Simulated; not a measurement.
C₆H₁₉NZr₂⁻, that is [(Me)3Zr]2NH with one electron more. Charge -1, multiplicity 2. Geometry PBE-D4/def2-SVP, that of the neutral singlet; atoms count from 1.

Cartesian coordinates in Å:
```
Zr -0.7033 0.4604 1.6179
C -0.9773 2.2607 0.3358
C 1.1257 0.7683 2.8629
C -2.4273 0.1269 2.9913
N -0.3920 -1.1218 0.3636
Zr 0.5062 -0.9508 -1.4651
C 1.3032 -2.9133 -2.1644
C 2.1400 0.5504 -1.2639
C -0.9681 -0.1910 -2.9596
H -0.1682 2.9937 0.5623
H -0.9466 2.0632 -0.7592
H -1.9519 2.7560 0.5539
H 1.1490 1.8204 3.2352
H 1.1076 0.1032 3.7582
H 2.0836 0.5801 2.3293
H -3.2774 0.8001 2.7343
H -2.8157 -0.9160 2.9893
H -2.1194 0.3631 4.0369
H -0.7166 -2.0592 0.6596
H 1.2201 -2.9850 -3.2744
H 2.3805 -3.0264 -1.9013
H 0.7617 -3.7881 -1.7375
H 2.0258 1.3373 -2.0448
H 3.1278 0.0581 -1.4233
H 2.1829 1.0663 -0.2789
H -1.0263 -0.8978 -3.8205
H -2.0001 -0.0482 -2.5734
H -0.6240 0.7894 -3.3641
```

In the def2 sets Zr takes a core potential; there is no spin–orbit coupling. The highest occupied level of the charge -1 doublet lies above zero (up to 1.46 eV). Energy differences put its binding near zero (-0.09 eV; vertical, to the charge 0 singlet, at PBE0-D4/def2-TZVP), which leaves it undecided.

(1) Estimate the Mulliken populations from the PBE0/def2-TZVP orbitals of the program.

(2) Where does the spin sit?

(3) And the Mayer bond orders between bonded heavy atoms (over 0.3)?

Results:

(1) 
```tsv
atom	charge (e)	spin (α − β)	d electrons
Zr1	1.44	0.56	2.04
C2	-0.84	-0.05	–
C3	-0.88	-0.02	–
C4	-0.89	0.01	–
N5	-0.98	-0.08	–
Zr6	1.44	0.53	2.02
C7	-0.89	0.01	–
C8	-0.84	-0.04	–
C9	-0.88	-0.02	–
H10	0.12	0.00	–
H11	0.14	0.01	–
H12	0.10	0.01	–
H13	0.11	0.00	–
H14	0.11	0.00	–
H15	0.13	0.00	–
H16	0.12	0.00	–
H17	0.12	0.00	–
H18	0.12	0.00	–
H19	0.18	0.05	–
H20	0.11	0.00	–
H21	0.12	0.00	–
H22	0.12	0.00	–
H23	0.11	0.00	–
H24	0.11	0.00	–
H25	0.13	0.01	–
H26	0.11	0.00	–
H27	0.13	0.00	–
H28	0.12	0.00	–
```
Mulliken values and Mayer orders depend strongly on the basis.

(2) Summed by element: Zr 1.09, C -0.11, N -0.08, H 0.10, of 1 unpaired in all. Largest on single atoms: Zr1 0.56, Zr6 0.53, N5 -0.08.

(3) Zr1–C2 0.74 (2.23 Å); Zr1–C3 0.70 (2.23 Å); Zr1–C4 0.71 (2.23 Å); Zr1–N5 0.94 (2.04 Å); Zr1–Zr6 0.37 (3.60 Å); N5–Zr6 0.95 (2.04 Å); Zr6–C7 0.72 (2.23 Å); Zr6–C8 0.74 (2.23 Å); Zr6–C9 0.70 (2.23 Å).
